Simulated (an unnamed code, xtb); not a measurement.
Final energies of CH9NSi2 (drawn as CN[SiH2][SiH3]), multiplicity 1 in kcal/mol relative to the start "every atom displaced at random, sigma 0.30 A", each level at its own relaxed geometry (xtb for GFN2-xTB, else the unnamed code in def2-TZVP; the unnamed code runs restricted). These are local relaxations, not a global search.

The structure taken as zero, at PBE0/def2-TZVP:

```xyz
13

C     -1.6140     1.0021    -0.3794
N     -1.2413    -0.3941    -0.3033
Si     0.0790    -0.9885     0.6266
Si     2.1090    -0.0479    -0.0849
H     -2.1274     1.2187    -1.3206
H     -2.2611     1.3308     0.4447
H     -0.7160     1.6253    -0.3552
H     -2.0122    -1.0247    -0.4559
H      0.1032    -2.4639     0.4287
H     -0.0315    -0.7407     2.1013
H      3.2165    -0.5490     0.7762
H      2.0897     1.4386     0.0201
H      2.4061    -0.4066    -1.4984
```
Charge 0, spin multiplicity 1.

```json
[
 {"start": "positions of C1 and N2 exchanged", "ends at PBE0 as": "lost C–H, C–H, C–H, N–Si …; formed C–Si, C–H, N–H, N–H … (bonds: 1 C–H, 1 C–N, 1 C–Si, 3 H–N, 5 H–Si, 1 Si–Si) (C1)", "GFN2-xTB": "87.2", "PBE": "61.2", "PBE0": "…"},
 {"start": "every atom displaced at random, sigma 0.30 A", "ends at PBE0 as": "same bonds (C1)", "GFN2-xTB": "0.0", "PBE": "0.0", "PBE0": "0.0"},
 {"start": "positions of C1 and Si3 exchanged", "ends at PBE0 as": "[SiH3]CN[SiH3] (C1)", "GFN2-xTB": "-5.3", "PBE": "6.6", "PBE0": "…"}
]
```

Estimate the withheld PBE0 energies.


- positions of C1 and N2 exchanged, PBE0: 63.7
- positions of C1 and Si3 exchanged, PBE0: 6.0
